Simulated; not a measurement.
`CC1(F)C=C1[SiH3]` + `[CH2]1[GeH2][Se]1` → `[SiH3][GeH]1[CH2][Se]1` + `CC1(F)C=C1`  (formal exchange of groups at the Si–C bond)

Calculated with an electronic-structure code (gas phase, PBE0-D4/def2-TZVP geometries, no zero-point term in ΔE). CCSD(T)/CBS is the MP2 limit (def2-TZVPP, def2-QZVPP) plus CCSD(T) − MP2 in def2-TZVPP, frozen cores. DFT in def2-TZVPP. For Ge, Se outer-core shells are correlated without core-valence functions, which leaves a few kJ/mol of doubt a bond. Scalar relativity is left out up to krypton.

```
             level  ΔE (kJ/mol)
           ωB97X-V         -4.9
           ωB97M-V         -4.5
              PBE0        -11.4
   CCSD/def2-TZVPP         -4.9
     HF/def2-QZVPP          4.9
SCS-MP2/def2-QZVPP         -1.7
     MP2/CBS(def2)         -5.9
    CCSD/CBS(def2)         -7.0
```

(1) What does CCSD(T)/CBS give? (Estimate.)

Largest T1 diagnostic among the species: 0.011.

## Answers

(1) The calculation gave: -7.8 kJ/mol. The listed levels differ from it by 2.9, 3.3, -3.6, 2.9, 12.7, 6.1, 1.9, 0.8 kJ/mol.

In def2-TZVPP, CCSD(T) changes the Hartree–Fock value by −9.6 kJ/mol (the triples alone add −0.8 kJ/mol) and MP2 changes it by −7.6 kJ/mol.

CCSD(T)/CBS has its own doubt, a few kJ/mol and more with outer-core shells, so smaller differences from it don't rank the levels.

Wall times of runs on species here (7 to 13 atoms): PBE0-D4/def2-TZVPP single point (4 runs), 3.1 to 4.8 s each on 2 to 4 threads; PBE0-D4/def2-TZVP vibrational analysis (2 runs), 2.3 to 3.4 min each on 2 threads. They ran on various Arm Neoverse and Intel Xeon processors. The hosts were shared with other jobs. The program was a development build.
